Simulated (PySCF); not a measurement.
# Relativistic terms along the 2-electron series

Hartree-Fock calculated with PySCF 2.14 for the closed shells 1s1/2, each ion in its own even-tempered s, p basis with a Gaussian nucleus. DC is four-component Dirac-Coulomb; Gaunt and Breit enter at first order (for levels, after relaxing the spinors in their mean field); X2C-1e keeps the bare 1/r₁₂; QED is absent.

```tsv
ion	E(DC) (hartree)	DC − non-relativistic (hartree)	X2C-1e − DC (hartree)	Gaunt (hartree)	Breit (hartree)
Ne⁸⁺	-93.982	-0.1217	0.006036	0.01211	0.01211
Ti²⁰⁺	-473.386	-3.029	0.06759	0.1368	0.1368
As³¹⁺	-1084.277	-15.81	0.2320	0.4730	0.4730
Rh⁴³⁺	-2053.459	-56.52	0.6006	1.228	1.228
Ba⁵⁴⁺	-3241.555	-140.6	1.192	2.423	2.423
Ho⁶⁵⁺	-4747.993	-301.0	2.132	4.270	4.270
Pt⁷⁶⁺	-6618.375	-583.6	3.586	6.974	6.974
Th⁸⁸⁺	-9155.511	-1113	6.087	11.23	11.23
Db¹⁰³⁺	-13279.327	-2322	11.66	19.30	19.30
```

Question: With what power of Z does each term grow between Z = 22 and Z = 105?

Answer: DC − non-relativistic: 4.25; X2C-1e − DC: 3.30; Gaunt: 3.17; Breit: 3.17. One-electron relativistic terms scale as Z⁴α² at low Z and faster as Zα grows; two-electron ones (picture change, Gaunt, Breit) as Z³α².

Cost: 9 timed runs behind this took 21 to 69 s of wall time each (median 43 s), on one thread of various AMD EPYC, Arm Neoverse and Intel Xeon processors. The hosts were shared with other jobs.
